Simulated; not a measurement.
One change: `[NH]=[W](=[NH])([OH])[F]` becomes `[CH3][W](=[NH])(=[NH])[F]`.

PBE0-D4/def2-TZVP geometries, multiplicity 1. Each molecule was computed in one conformer, which needn't be the lowest.

Elements past krypton have def2 core potentials.

```
                                                                                  property  `[NH]=[W](=[NH])([OH])[F]`
                                                         LUMO energy (PBE/def2-TZVPP) / eV                       -1.87
                                          size of the dipole moment (B3LYP/def2-TZVPP) / D                        2.53
                                            size of the dipole moment (PBE/def2-TZVPP) / D                        2.42
                                                       LUMO energy (B3LYP/def2-TZVPP) / eV                       -1.31
                                                   HOMO–LUMO gap (ωB97M-V/def2-TZVPP) / eV                       11.23
ideal-gas entropy at 298 K and 1 bar (rigid rotor, harmonic PBE0-D4/def2-TZVP) / J/(mol·K)                         345
```

(1) Give the same properties after the change, and the shifts. (An estimate is asked.)

## Answers

(1) Computed: 
| property | `[CH3][W](=[NH])(=[NH])[F]` | shift |
| --- | --- | --- |
| LUMO energy (PBE/def2-TZVPP) / eV | -2.35 | -0.48 |
| size of the dipole moment (B3LYP/def2-TZVPP) / D | 1.96 | -0.57 |
| size of the dipole moment (PBE/def2-TZVPP) / D | 1.87 | -0.55 |
| LUMO energy (B3LYP/def2-TZVPP) / eV | -1.77 | -0.46 |
| HOMO–LUMO gap (ωB97M-V/def2-TZVPP) / eV | 10.75 | -0.48 |
| ideal-gas entropy at 298 K and 1 bar (rigid rotor, harmonic PBE0-D4/def2-TZVP) / J/(mol·K) | 357 | 12 |

The zero-point energy changes by 58.5 kJ/mol with +6 modes. Dipoles are sizes alone; their direction can turn.

B3LYP here is the variant with VWN-RPA as its local correlation; programs differ in this.

Positive LUMOs are unbound, so they and the gaps depend on the basis.

Wall-clock times of runs on species here (8 to 10 atoms): PBE0-D4/def2-TZVPP single point (2 runs), 2.5 to 3.5 s each; B97M-V/def2-TZVPP single point (2 runs), 9 to 12 s each; wB97M-V/def2-TZVPP single point (2 runs), 11 to 14 s each; PBE0-D4/def2-TZVP relaxation (2 runs), 29 to 61 s each; PBE0-D4/def2-TZVP vibrational analysis (2 runs), 93 s to 2.7 min each. They ran on 4 threads of Arm Neoverse V1 or Arm Neoverse V2. The hosts were shared with other jobs. The program was a development build.
